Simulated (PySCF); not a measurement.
PySCF input file for In(H)(F)2(OMe2) (C2H7F2InO), SMILES COC.[F][InH][F] (of its parts, which are bonded in the computed structure), neutral, multiplicity 1, PBE-D3(BJ)/def2-SVP. Geometry optimised at PBE-D3(BJ)/def2-SVP. The def2 effective core potentials stand for the cores of In; spin–orbit coupling is left out.

```python
import numpy as np
from pyscf import gto, scf, dft, df
from pyscf.hessian import thermo

mol = gto.M(
    atom='''
    In   -0.16292367   -0.77919621    0.21618663
    H     0.26858752   -2.25854011   -0.53088680
    F     0.92186488    0.11525608    1.63201829
    F    -2.01670291   -0.04773772    0.32477752
    C     1.86060339    1.27543877   -1.13000484
    O     0.45522887    0.99508989   -1.17101813
    C    -0.36267950    2.15486771   -0.92712918
    H     2.17128241    1.53416158   -0.09585543
    H     2.38688358    0.35732306   -1.45482769
    H     2.10169520    2.09974084   -1.83391731
    H    -0.30733242    2.83792208   -1.80085766
    H    -0.02366692    2.68156021   -0.00943768
    H    -1.39002115    1.77822338   -0.76757511
    ''',
    basis='def2-SVP',
    ecp={'In': 'def2-svp'},
    charge=0,
    spin=0,
    max_memory=1600,
    verbose=3,
)
mf = dft.RKS(mol, xc='pbe').density_fit(auxbasis='def2-universal-jkfit')
mf.disp = 'd3bj'
mf.grids.level = 3
mf.conv_tol = 1e-11
mf.max_cycle = 100
mf.kernel()

# [left out here: the lines that compute and print the analytic Hessian (its translational invariance restored by hand, since the grid's response is missing), thermochemistry and intensities]
```

It prints:

```
converged SCF energy = -544.857482306734

WARN: DFTD3 does not support analytical Hessian, using finite difference


WARN: Mole.unit (angstrom) is changed to Bohr

Mode                                 0                   1                   2
Irrep
Freq [cm^-1]                       30.2292             91.7910            130.2899
Reduced mass [au]                   3.5050              3.8957             11.2489
Force const [Dyne/A]                0.0019              0.0193              0.1125
Char temp [K]                      43.4931            132.0668            187.4581
Normal mode                   x     y     z       x     y     z       x     y     z
       0  In                -0.00 -0.00 -0.00   -0.01 -0.01 -0.01    0.01  0.01 -0.03
       1   H                -0.07  0.00 -0.05   -0.04 -0.04  0.05    0.07  0.08 -0.12
       2   F                 0.05 -0.10  0.01    0.05  0.10 -0.11   -0.11  0.01  0.06
       3   F                 0.02  0.06  0.04   -0.01 -0.01  0.06    0.01 -0.03  0.16
       4   C                -0.00  0.07  0.08    0.02 -0.01  0.14    0.02 -0.03  0.00
       5   O                 0.01  0.00  0.01    0.02 -0.02 -0.02    0.02 -0.01 -0.03
       6   C                -0.06 -0.02 -0.14    0.00 -0.03  0.01    0.02 -0.01 -0.03
       7   H                -0.07  0.15  0.08   -0.09 -0.15  0.20    0.01 -0.03  0.01
       8   H                 0.06  0.07  0.17    0.05  0.03  0.06    0.02 -0.03  0.01
       9   H                -0.00  0.04  0.04    0.07  0.08  0.26    0.05 -0.03  0.01
      10   H                -0.07 -0.11 -0.22    0.07  0.03  0.06   -0.01 -0.03 -0.05
      11   H                -0.13  0.10 -0.19   -0.07 -0.11  0.07    0.04  0.02 -0.06
      12   H                -0.05 -0.06 -0.14   -0.01 -0.03 -0.10    0.03 -0.01  0.00
Mode                                 3                   4                   5
Irrep
Freq [cm^-1]                      149.6961            158.2688            183.5419
[...]
       4   C                 0.11  0.08 -0.01   -0.01  0.00  0.09   -0.07  0.05  0.02
       5   O                -0.13  0.04  0.02    0.01 -0.00 -0.01    0.10 -0.04 -0.04
       6   C                 0.02 -0.11 -0.02   -0.02  0.00 -0.08   -0.08  0.01  0.06
       7   H                 0.07 -0.09  0.04    0.49  0.12 -0.08    0.21 -0.12 -0.01
       8   H                -0.20 -0.11  0.02   -0.18  0.01 -0.22   -0.35 -0.09 -0.04
       9   H                 0.31 -0.00 -0.03   -0.28 -0.13 -0.15    0.19 -0.11 -0.09
      10   H                 0.16 -0.08  0.01   -0.12  0.31  0.15    0.34 -0.24 -0.10
      11   H                 0.19 -0.11 -0.08    0.25 -0.35  0.02    0.11  0.16 -0.10
      12   H                -0.10  0.23  0.05   -0.00  0.04  0.19   -0.18  0.25 -0.05
Mode                                18                  19                  20
Irrep
Freq [cm^-1]                     1158.8608           1228.2050           1388.0116
Reduced mass [au]                   1.4985              1.5770              1.1084
Force const [Dyne/A]                1.1857              1.4016              1.2581
Char temp [K]                    1667.3426           1767.1136           1997.0396
Normal mode                   x     y     z       x     y     z       x     y     z
       0  In                -0.00  0.00 -0.00    0.00  0.00 -0.00    0.00 -0.00  0.00
       1   H                 0.00  0.00  0.00   -0.00  0.00 -0.00   -0.00 -0.00 -0.00
       2   F                -0.00 -0.00 -0.00   -0.00 -0.00 -0.00   -0.00 -0.00 -0.00
       3   F                 0.00 -0.00  0.00    0.00  0.00  0.00   -0.00  0.00 -0.00
       4   C                -0.05  0.03 -0.08    0.00  0.10  0.01    0.06  0.02  0.01
       5   O                 0.06 -0.03  0.07   -0.03 -0.09 -0.00    0.04 -0.01 -0.00
       6   C                -0.05  0.03 -0.07    0.08  0.07 -0.00    0.01 -0.04 -0.00
       7   H                -0.31 -0.19  0.06    0.13 -0.19  0.04   -0.42 -0.17  0.19
       8   H                -0.03 -0.06  0.17   -0.35 -0.10  0.00   -0.25 -0.13 -0.08
       9   H                 0.37  0.07  0.11    0.23 -0.09 -0.12   -0.40 -0.08 -0.25
      10   H                -0.07  0.31  0.15   -0.33  0.04 -0.05   -0.18  0.25  0.20
      11   H                 0.25 -0.32  0.02   -0.28  0.03  0.15   -0.13  0.26 -0.11
      12   H                -0.02  0.05  0.18    0.19 -0.28 -0.09   -0.11  0.30 -0.02
Mode                                21                  22                  23
Irrep
Freq [cm^-1]                     1397.1955           1409.1925           1421.5911
Reduced mass [au]                   1.0501              1.0603              1.0509
Force const [Dyne/A]                1.2078              1.2405              1.2513
Char temp [K]                    2010.2533           2027.5142           2045.3531
Normal mode                   x     y     z       x     y     z       x     y     z
       0  In                -0.00  0.00  0.00    0.00  0.00 -0.00    0.00 -0.00  0.00
       1   H                 0.00  0.01 -0.00   -0.00  0.00  0.00   -0.00  0.00 -0.00
       2   F                -0.00 -0.00 -0.00   -0.00 -0.00  0.00   -0.00 -0.00 -0.00
       3   F                 0.00 -0.00  0.00   -0.00  0.00  0.00    0.00  0.00  0.00
       4   C                 0.01  0.02  0.02   -0.04  0.00  0.04    0.00  0.04 -0.02
       5   O                -0.02  0.00  0.00   -0.00  0.01  0.01   -0.01  0.02 -0.00
       6   C                -0.04  0.01 -0.02    0.02 -0.02  0.02   -0.02  0.01  0.02
       7   H                -0.19 -0.09  0.10   -0.07 -0.12  0.07    0.17 -0.55  0.09
       8   H                 0.05  0.12 -0.23    0.38  0.36 -0.33    0.21 -0.02  0.43
       9   H                 0.06 -0.22 -0.24    0.32 -0.39 -0.31   -0.33 -0.05 -0.21
      10   H                 0.53  0.13  0.11   -0.26 -0.03 -0.01    0.02 -0.04 -0.03
      11   H                -0.03  0.18 -0.10    0.08 -0.04 -0.00    0.31 -0.06 -0.07
      12   H                 0.19 -0.46  0.33   -0.09  0.19 -0.23    0.02 -0.22 -0.25
Mode                                24                  25                  26
Irrep
Freq [cm^-1]                     1425.7221           1436.7463           1804.7870
Reduced mass [au]                   1.1204              1.0414              1.0161
Force const [Dyne/A]                1.3418              1.2665              1.9500
Char temp [K]                    2051.2967           2067.1580           2596.6866
Normal mode                   x     y     z       x     y     z       x     y     z
       0  In                 0.00  0.00 -0.00    0.00 -0.00  0.00   -0.00  0.01  0.00
       1   H                -0.00 -0.00  0.01   -0.00  0.00 -0.00    0.25 -0.86 -0.43
       2   F                 0.00  0.00  0.00   -0.00 -0.00 -0.00   -0.00  0.00 -0.00
       3   F                -0.00  0.00 -0.00   -0.00 -0.00 -0.00    0.00  0.00  0.00
       4   C                -0.06  0.01 -0.01   -0.01  0.01 -0.00   -0.00  0.00  0.00
       5   O                -0.01 -0.02 -0.01    0.01  0.02 -0.01   -0.00  0.00  0.00
       6   C                 0.03 -0.06 -0.02    0.02  0.01 -0.04    0.00 -0.00 -0.00
       7   H                 0.40 -0.13 -0.11    0.01 -0.25  0.06    0.00 -0.00 -0.00
       8   H                 0.24  0.08  0.26    0.14  0.04  0.13    0.00  0.00  0.00
       9   H                 0.16  0.03  0.10   -0.13 -0.08 -0.15    0.00 -0.00 -0.00
      10   H                 0.01  0.35  0.29    0.09 -0.26 -0.22    0.00  0.00  0.00
      11   H                -0.27  0.41 -0.17   -0.43 -0.28  0.30   -0.00 -0.00  0.00
      12   H                -0.03  0.16  0.16   -0.01  0.29  0.50    0.00 -0.00  0.00
Mode                                27                  28                  29
Irrep
Freq [cm^-1]                     2950.4175           2955.8020           3044.2956
Reduced mass [au]                   1.0309              1.0318              1.1082
Force const [Dyne/A]                5.2875              5.3113              6.0514
Char temp [K]                    4244.9939           4252.7410           4380.0635
Normal mode                   x     y     z       x     y     z       x     y     z
       0  In                -0.00 -0.00  0.00    0.00 -0.00  0.00   -0.00 -0.00 -0.00
       1   H                -0.00  0.00 -0.00   -0.00  0.00 -0.00   -0.00  0.00  0.00
       2   F                 0.00 -0.00 -0.00   -0.00 -0.00  0.00    0.00  0.00 -0.00
       3   F                -0.00 -0.00  0.00   -0.00 -0.00 -0.00   -0.00  0.00  0.00
       4   C                -0.02 -0.01 -0.00    0.04  0.02  0.00   -0.00  0.01 -0.03
       5   O                -0.00  0.00  0.00    0.00  0.00 -0.00   -0.00  0.00  0.00
       6   C                -0.01  0.04  0.01   -0.01  0.02  0.00   -0.02  0.00 -0.08
       7   H                 0.07  0.06  0.25   -0.15 -0.13 -0.51    0.06  0.05  0.19
       8   H                 0.09 -0.16 -0.05   -0.18  0.32  0.11    0.01 -0.02 -0.01
       9   H                 0.06  0.21 -0.18   -0.12 -0.43  0.37   -0.04 -0.15  0.13
      10   H                -0.03 -0.34  0.45   -0.01 -0.17  0.22   -0.04 -0.38  0.49
      11   H                -0.18 -0.27 -0.48   -0.08 -0.13 -0.24    0.21  0.31  0.53
      12   H                 0.33  0.12 -0.05    0.16  0.06 -0.02    0.06  0.02 -0.02
Mode                                30                  31                  32
Irrep
Freq [cm^-1]                     3054.9030           3083.4594           3101.7138
Reduced mass [au]                   1.1098              1.1060              1.1067
Force const [Dyne/A]                6.1025              6.1954              6.2732
Char temp [K]                    4395.3252           4436.4116           4462.6755
Normal mode                   x     y     z       x     y     z       x     y     z
       0  In                -0.00 -0.00  0.00   -0.00  0.00  0.00    0.00  0.00 -0.00
       1   H                 0.00  0.00  0.00    0.00 -0.00 -0.00   -0.00  0.00  0.00
       2   F                 0.00  0.00 -0.00    0.00 -0.00  0.00   -0.00 -0.00  0.00
       3   F                 0.00 -0.00 -0.00    0.00 -0.00  0.00   -0.00 -0.00  0.00
       4   C                -0.01  0.03 -0.08   -0.02  0.08  0.03   -0.00  0.00  0.00
       5   O                 0.00 -0.00 -0.00    0.00 -0.00 -0.00    0.00 -0.00 -0.00
       6   C                 0.01 -0.00  0.03    0.00  0.00 -0.00   -0.08 -0.05  0.02
       7   H                 0.17  0.16  0.59   -0.09 -0.06 -0.31   -0.00 -0.00 -0.01
       8   H                 0.03 -0.05 -0.03    0.40 -0.71 -0.25    0.02 -0.03 -0.01
       9   H                -0.13 -0.48  0.40   -0.05 -0.17  0.16   -0.00 -0.01  0.01
      10   H                 0.02  0.12 -0.16    0.00 -0.01  0.01    0.02  0.18 -0.25
      11   H                -0.07 -0.10 -0.17   -0.00 -0.01 -0.01    0.06  0.09  0.18
      12   H                -0.02 -0.01  0.01   -0.03 -0.01  0.00    0.81  0.29 -0.11
temperature 298.1500 [K]
pressure 101325.00 [Pa]
Rotational constants [GHz] 2.61366 1.53589 1.24900
Symmetry number 1
Zero-point energy (ZPE) 0.08864 [Eh]   232712.683 [J/mol]
                           tot       elec      trans        rot        vib
Entropy [J/mol/K]       418.561      0.000    174.818    119.460    124.284
Cv [J/mol/K]            132.818      0.000     12.472     12.472    107.875
Cp [J/mol/K]            141.133      0.000     20.786     12.472    107.875
Internal energy [J/mol]                      3718.434   3718.434 251445.949
Internal energy [Eh]   -544.75888  -544.85748
Enthalpy [J/mol]                             6197.391   3718.434 251445.949
Enthalpy [Eh]          -544.75793
Gibbs free energy [J/mol]                  -45924.609 -31898.531 214390.823
Gibbs free energy [Eh] -544.80547
mode   freq/cm-1   IR/(km/mol)
   1       30.23         2.881
   2       91.79         6.688
   3      130.29        16.094
   4      149.70        14.616
   5      158.27        11.178
   6      183.54         1.671
   7      209.05         4.116
   8      214.54         0.784
   9      301.47        19.929
  10      394.11        87.057
  11      411.96        95.668
  12      428.95         6.216
  13      557.94        27.513
  14      565.30        38.912
  15      897.54        73.427
  16     1069.34        71.599
  17     1113.76         0.143
  18     1137.84        33.170
  19     1158.86        12.141
  20     1228.21         1.803
  21     1388.01         0.748
  22     1397.20        14.461
  23     1409.19        11.393
  24     1421.59         7.461
  25     1425.72         8.074
  26     1436.75        15.061
  27     1804.79        77.363
  28     2950.42        30.396
  29     2955.80        42.759
  30     3044.30        28.753
  31     3054.90         3.061
  32     3083.46         7.918
  33     3101.71         3.375
max |gradient| / (hartree/bohr): 0.00013063958003206182
APT charges: [ 1.4965 -0.2551 -0.6227 -0.6382  0.3804 -0.8019  0.3516  0.0263  0.0146
 -0.0182 -0.0261 -0.0037  0.0964]
```

Self-consistency was reached.
